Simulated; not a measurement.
`C=C(F)C(F)(F)F` → `C=C(F)F` + `F[C]F` at 700 K and 1 bar (difluorocarbene loss).

Isolated molecules relaxed with PBE0-D4/def2-TZVP; ΔE leaves out vibrations. CBS: MP2 limit from def2 TZ/QZ plus the TZ coupled-cluster correction, frozen cores. This one scheme is used for every species.

```csv
species,CCSD(T)/CBS energy (Eh),H − E (kJ/mol),S (J/(mol·K))
`C=C(F)C(F)(F)F`,-514.49778,203.1,444.6
`C=C(F)F`,-276.85281,140.8,329.7
`F[C]F`,-237.54028,47.1,278.6
```

H − E and S are ideal-gas, rigid-rotor, harmonic terms from PBE0-D4/def2-TZVP. 1 Eh = 2625.50 kJ/mol, R = 8.31446 J/(mol·K).

By hand: ΔE, ΔH, ΔS and ΔG.

ΔE = (-276.85281) + (-237.54028) − (-514.49778) = 0.10469 Eh = 274.9 kJ/mol. Δ(H − E) = 140.8 + 47.1 − 203.1 = -15.2, so ΔH = 259.7 kJ/mol. ΔS = 329.7 + 278.6 − 444.6 = 163.7 J/(mol·K). ΔG = 259.7 − 700 × (163.7)/1000 = 145.1 kJ/mol.

By hand: the equilibrium constant, and the temperature at which ΔG would vanish if ΔH and ΔS stayed fixed.

log₁₀ K = −ΔG/(RT ln 10) = -10.8. ΔG = 0 at ΔH/ΔS = 1586 K.

The number of gas molecules changes by +1, which sets the sign of ΔS. A doubt of 5 kJ/mol in ΔE shifts log₁₀ K by 0.4 here. These are equilibria of isolated gas molecules and say nothing of rates. Largest T1 diagnostic: 0.017 (customary marks: 0.02 for closed shells, 0.045 for open ones).

Wall-clock times of runs on species here (3 to 9 atoms): PBE0-D4/def2-TZVP relaxation (3 runs), 6.5 to 22 s each; PBE0-D4/def2-TZVP vibrational analysis (3 runs), 4.8 s to 1.9 min each. They ran on 2 to 4 threads of AMD EPYC 7R13 (where recorded). Some hosts were shared, and the program was a development build.
